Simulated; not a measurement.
All-electron atom: Rf IV in [Rn] 5f14 7s1.

Method: Dirac Kohn-Sham, LDA (Slater exchange, Perdew-Zunger correlation), spin-unpolarised, spherical densities, finite nucleus; Fermi nuclear charge, rms radius 5.95 fm (estimated from 0.836 A^(1/3) + 0.57 fm); computed with a radial shooting solver on a logarithmic mesh with Libxc functionals.

Energy parts (eV):
total: -1052884.45
kinetic: 1396110.83
electron-nucleus: -2815188.96
Hartree: 382143.18
exchange-correlation: -15949.50

Orbitals (lengths in bohr, moments of r in powers of bohr; <r^-3> diverges for s and p1/2; r(max) is where P^2 peaks):
\begin{tabular}{lrrrrrr}
orbital & occ. & eigenvalue (eV) & <r> & <r^4> & r(max) & <r^-3> \\ \hline
1s1/2 & 2 & -157038.4 & 0.01125 & 9.915e-08 & 0.006363 & - \\
2s1/2 & 2 & -30833.51 & 0.04628 & 0.00001252 & 0.03980 & - \\
2p1/2 & 2 & -29933.23 & 0.03663 & 6.801e-06 & 0.02713 & - \\
2p3/2 & 4 & -22749.25 & 0.04864 & 0.00001647 & 0.03778 & 55680 \\
3s1/2 & 2 & -8097.003 & 0.1215 & 0.0004461 & 0.1134 & - \\
3p1/2 & 2 & -7668.242 & 0.1130 & 0.0003668 & 0.1039 & - \\
3p3/2 & 4 & -5961.140 & 0.1345 & 0.0006952 & 0.1247 & 14590 \\
3d3/2 & 4 & -5284.994 & 0.1151 & 0.0004256 & 0.09486 & 2630 \\
3d5/2 & 6 & -4967.598 & 0.1211 & 0.0005052 & 0.1002 & 1863 \\
4s1/2 & 2 & -2225.532 & 0.2614 & 0.008565 & 0.2511 & - \\
4p1/2 & 2 & -2021.933 & 0.2576 & 0.008408 & 0.2457 & - \\
4p3/2 & 4 & -1550.198 & 0.2979 & 0.01473 & 0.2847 & 4115 \\
4d3/2 & 4 & -1229.361 & 0.2905 & 0.01441 & 0.2709 & 715.4 \\
4d5/2 & 6 & -1147.716 & 0.3018 & 0.01663 & 0.2814 & 490.3 \\
4f5/2 & 6 & -724.6157 & 0.2827 & 0.01471 & 0.2327 & 129.6 \\
4f7/2 & 8 & -701.4095 & 0.2880 & 0.01573 & 0.2372 & 119.0 \\
5s1/2 & 2 & -548.9919 & 0.5257 & 0.1335 & 0.5062 & - \\
5p1/2 & 2 & -462.2020 & 0.5385 & 0.1508 & 0.5141 & - \\
5p3/2 & 4 & -334.9958 & 0.6223 & 0.2690 & 0.5905 & 1101 \\
5d3/2 & 4 & -208.0957 & 0.6730 & 0.3955 & 0.6195 & 166.6 \\
5d5/2 & 6 & -189.5319 & 0.7009 & 0.4664 & 0.6429 & 111.5 \\
6s1/2 & 2 & -105.3453 & 1.141 & 3.023 & 1.048 & - \\
6p1/2 & 2 & -78.1389 & 1.251 & 4.541 & 1.124 & - \\
6p3/2 & 4 & -57.1054 & 1.506 & 9.576 & 1.337 & 169.2 \\
5f5/2 & 6 & -47.4162 & 0.9228 & 2.003 & 0.7356 & 17.67 \\
5f7/2 & 8 & -44.4031 & 0.9509 & 2.300 & 0.7515 & 15.72 \\
7s1/2 & 1 & -28.3531 & 2.691 & 90.79 & 2.465 & - \\
\end{tabular}

The highest occupied level is 7s1/2 at -28.353 eV. The electron density at the nucleus is 1.711e+07 e/bohr^3. Summed over all electrons, <r^2> = 51.23 bohr^2, which gives a Langevin (diamagnetic) susceptibility term of -40.6 x 10^-6 cm^3/mol.

Cost: the run behind this took 0.26 s of wall time on one thread (processor not recorded).
